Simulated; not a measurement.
Nudged elastic band run: H5NO2Si2

Input:

```yaml
crystal:
  periodic: [false, false, false]
  atoms:
    - { symbol: O, position_ang: [-1.320034, -0.878621, -1.234439] }
    - { symbol: Si, position_ang: [0.265279, -1.042066, -0.592952] }
    - { symbol: O, position_ang: [0.003946, -2.541421, 0.219851] }
    - { symbol: "N", position_ang: [0.428899, 0.265377, 0.614455] }
    - { symbol: Si, position_ang: [-0.192407, 1.89429, 0.736469] }
    - { symbol: H, position_ang: [-1.332007, 0.066444, -1.622709] }
    - { symbol: H, position_ang: [0.920888, -2.79017, 0.594754] }
    - { symbol: H, position_ang: [1.274304, 0.12398, 1.22247] }
    - { symbol: H, position_ang: [0.96573, 2.783982, 0.579874] }
    - { symbol: H, position_ang: [-0.931498, 2.067205, -0.514873] }
basis:
  gaussian: { orbitals: STO-3G }
hamiltonian:
  xc: r2scan
  dispersion: d4
neb:
  order_check: false
  images: 5
  f_tol: 0.05
  max_iterations: 60
  initial_path: idpp
  final_atoms:
    - { symbol: O, position_ang: [-1.33272371, -0.99753173, -1.06237535] }
    - { symbol: Si, position_ang: [0.33323761, -1.03660879, -0.57520093] }
    - { symbol: O, position_ang: [0.32298314, -2.22058802, 0.6854201] }
    - { symbol: "N", position_ang: [0.5411181, 0.41556524, 0.43933252] }
    - { symbol: Si, position_ang: [0.36566829, 2.11727591, 0.04388193] }
    - { symbol: H, position_ang: [-1.34048376, -0.38440246, -1.87976603] }
    - { symbol: H, position_ang: [0.32322947, -3.109837, 0.18460705] }
    - { symbol: H, position_ang: [1.372404, 0.26810073, 1.07177781] }
    - { symbol: H, position_ang: [0.56046427, 2.71422491, 1.36296231] }
    - { symbol: H, position_ang: [-1.06279741, 2.18280121, -0.26773941] }
```

Launched with:

```bash
$ dft run input.yaml --threads 1 --pin off --max-ram 2048MiB --backend cpu --events-out ev --progress --plain --runs-dir out
```

Output, in part (warnings, iteration lines, the closing report on the highest movable image, with atoms numbered from 0):

```
NEB end point (image 0): max|allowed force component| = 7.552e-3 eV/Å (the criterion of neb.relax_end_points is 1.000e-2)
NEB end point (image 6): max|allowed force component| = 1.186e-2 eV/Å (the criterion of neb.relax_end_points is 1.000e-2)
NEB iter   1: max|band force component| = 2.027e0 eV/Å  barrier→ = 0.8407 eV  barrier← = 0.5496 eV  Δτ_max = 0.1897 Å  (407 SCF iters)
NEB iter   2: max|band force component| = 1.140e0 eV/Å  barrier→ = 0.5735 eV  barrier← = 0.2825 eV  Δτ_max = 0.1228 Å  (219 SCF iters)
NEB iter   3: max|band force component| = 5.184e-1 eV/Å  barrier→ = 0.5247 eV  barrier← = 0.2337 eV  CI = image 4  Δτ_max = 0.1679 Å  (184 SCF iters)
NEB iter   4: max|band force component| = 5.300e-1 eV/Å  barrier→ = 0.5663 eV  barrier← = 0.2752 eV  CI = image 4  Δτ_max = 0.0763 Å  (190 SCF iters)
NEB iter   5: max|band force component| = 3.950e-1 eV/Å  barrier→ = 0.5542 eV  barrier← = 0.2631 eV  CI = image 4  Δτ_max = 0.0870 Å  (179 SCF iters)
NEB iter   6: max|band force component| = 1.731e-1 eV/Å  barrier→ = 0.5422 eV  barrier← = 0.2512 eV  CI = image 4  Δτ_max = 0.1671 Å  (186 SCF iters)
NEB iter   7: max|band force component| = 4.198e-1 eV/Å  barrier→ = 0.5301 eV  barrier← = 0.2391 eV  CI = image 4  Δτ_max = 0.0867 Å  (209 SCF iters)
NEB iter   8: max|band force component| = 2.232e-1 eV/Å  barrier→ = 0.5265 eV  barrier← = 0.2355 eV  CI = image 4  Δτ_max = 0.0857 Å  (183 SCF iters)
NEB iter   9: max|band force component| = 9.758e-2 eV/Å  barrier→ = 0.5245 eV  barrier← = 0.2335 eV  CI = image 4  Δτ_max = 0.0862 Å  (180 SCF iters)
NEB iter  10: max|band force component| = 1.159e-1 eV/Å  barrier→ = 0.5230 eV  barrier← = 0.2320 eV  CI = image 4  Δτ_max = 0.0432 Å  (183 SCF iters)
NEB iter  11: max|band force component| = 6.666e-2 eV/Å  barrier→ = 0.5224 eV  barrier← = 0.2314 eV  CI = image 4  Δτ_max = 0.0432 Å  (184 SCF iters)
NEB iter  12: max|band force component| = 4.865e-2 eV/Å  barrier→ = 0.5223 eV  barrier← = 0.2313 eV  CI = image 4  Δτ_max = 0.0000 Å  (430 SCF iters)
Total energy: -21156.34564368 eV, -777.4813621192 hartree
Atom 0 at    -1.204799    -0.526697    -0.934451 Å, force     0.015195    -0.010156    -0.005789 eV/Å
Atom 1 at     0.381049    -1.197783    -0.572881 Å, force    -0.011490     0.015668     0.003151 eV/Å
Atom 2 at     0.009615    -2.088864     0.895978 Å, force     0.000037    -0.005141    -0.005507 eV/Å
Atom 3 at     0.716562     0.350884     0.392723 Å, force    -0.004812    -0.018362    -0.013184 eV/Å
Atom 4 at     0.130994     1.885757     0.090936 Å, force     0.007329     0.002609     0.006189 eV/Å
Atom 5 at    -1.397999    -0.838139    -1.887289 Å, force    -0.004286     0.002606     0.005121 eV/Å
Atom 6 at     0.401158    -3.013329     0.702724 Å, force    -0.001738     0.001154     0.005084 eV/Å
Atom 7 at     1.486451     0.325101     1.107167 Å, force     0.004342     0.007643     0.005666 eV/Å
Atom 8 at     0.569268     2.947644     0.967223 Å, force    -0.000536     0.005362     0.001195 eV/Å
Atom 9 at    -1.009198     2.104426    -0.759231 Å, force    -0.004040    -0.001383    -0.001926 eV/Å
Dipole moment:     0.371923     0.525355    -0.115602 e Å
```

The run converged. The profile has 2 maxima (images 1, 4) with wells between them (image 2): this band takes more than one step, which may be the mechanism or a detour left from its start path. A vibrational analysis at the climbing image gives one clearly imaginary mode, 515i cm⁻¹: a first-order saddle point. Limits of this set-up: minimal basis.

Final band (atoms are numbered from 1 in the order of the input):

```json
{"image": "0", "path coordinate (Å)": "0.00", "energy (eV)": "0.00", "height of Si5 over the plane of its neighbours (Å)": "0.64"}
{"image": "1", "path coordinate (Å)": "0.78", "energy (eV)": "0.03", "height of Si5 over the plane of its neighbours (Å)": "0.63"}
{"image": "2", "path coordinate (Å)": "1.57", "energy (eV)": "0.00", "height of Si5 over the plane of its neighbours (Å)": "0.62"}
{"image": "3", "path coordinate (Å)": "2.35", "energy (eV)": "0.07", "height of Si5 over the plane of its neighbours (Å)": "0.56"}
{"image": "4", "path coordinate (Å)": "3.14", "energy (eV)": "0.52", "height of Si5 over the plane of its neighbours (Å)": "-0.12"}
{"image": "5", "path coordinate (Å)": "3.80", "energy (eV)": "0.30", "height of Si5 over the plane of its neighbours (Å)": "-0.61"}
{"image": "6", "path coordinate (Å)": "4.47", "energy (eV)": "0.29", "height of Si5 over the plane of its neighbours (Å)": "-0.66"}
```

The run took 5.1 min on 1 thread of Arm Neoverse V1 (shared host), peak memory 0.12 GiB.
